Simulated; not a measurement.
Values are calculated unless marked as measured or tabulated.
Species: the mendelevium ion Md3+. Configuration: [Rn] 5f12.

Level of theory: Dirac Kohn-Sham, PBE, spin-unpolarised, spherical densities, point nucleus; open shells are shared between the two j in proportion to 2j + 1; speed of light set to 205.554 atomic units (1.5 times the physical value, a model run) (a radial shooting solver on a logarithmic mesh with Libxc functionals).

Energy parts (eV):
| part | energy |
|---|---|
| total | -909439.54 |
| kinetic | 995014.90 |
| electron-nucleus | -2234089.65 |
| Hartree | 344041.56 |
| exchange-correlation | -14406.34 |

Orbitals (lengths in bohr, moments of r in powers of bohr; <r^-3> diverges for s and p1/2):
orbital,occ.,eigenvalue (eV),<r^4>,<r^-3>,small-component weight
1s1/2,2,-130647.5,1.752e-07,-,6.38e-02
2s1/2,2,-23947.84,0.00002517,-,1.48e-02
2p1/2,2,-23211.81,0.00001494,-,1.48e-02
2p3/2,4,-21095.21,0.00002017,42490,1.37e-02
3s1/2,2,-6243.438,0.0008247,-,5.20e-03
3p1/2,2,-5888.607,0.0007008,-,5.18e-03
3p3/2,4,-5395.282,0.0008701,10310,4.85e-03
3d3/2,4,-4780.369,0.0005409,1880,4.81e-03
3d5/2,6,-4659.976,0.0005799,1638,4.72e-03
4s1/2,2,-1677.959,0.01528,-,1.94e-03
4p1/2,2,-1510.483,0.01533,-,1.90e-03
4p3/2,4,-1376.696,0.01857,2822,1.77e-03
4d3/2,4,-1084.606,0.01838,484.8,1.68e-03
4d5/2,6,-1054.383,0.01949,416.9,1.64e-03
4f5/2,6,-655.9792,0.01761,111.2,1.50e-03
4f7/2,8,-646.9622,0.01811,107.3,1.48e-03
5s1/2,2,-396.0352,0.2448,-,6.71e-04
5p1/2,2,-326.9898,0.2850,-,6.27e-04
5p3/2,4,-292.3215,0.3484,729.4,5.77e-04
5d3/2,4,-178.6586,0.5253,107.7,4.82e-04
5d5/2,6,-172.0304,0.5616,91.77,4.69e-04
5f5/2,5.14286,-41.1272,2.625,14.24,2.73e-04
5f7/2,6.85714,-40.0166,2.782,13.57,2.67e-04
6s1/2,2,-75.0085,6.204,-,1.52e-04
6p1/2,2,-55.1301,9.863,-,1.22e-04
6p3/2,4,-49.8085,12.70,109.5,1.07e-04
6d3/2,0,-24.5040,50.76,8.795,5.29e-05
6d5/2,0,-23.9713,54.69,7.391,5.07e-05
7s1/2,0,-22.1950,171.4,-,3.05e-05

The highest occupied level is 5f7/2 at -40.017 eV. The density falls to 0.001 e/bohr^3 at r = 3.31 bohr.

Cost: the run behind this needed 0.24 s of wall time on one thread (processor not recorded).
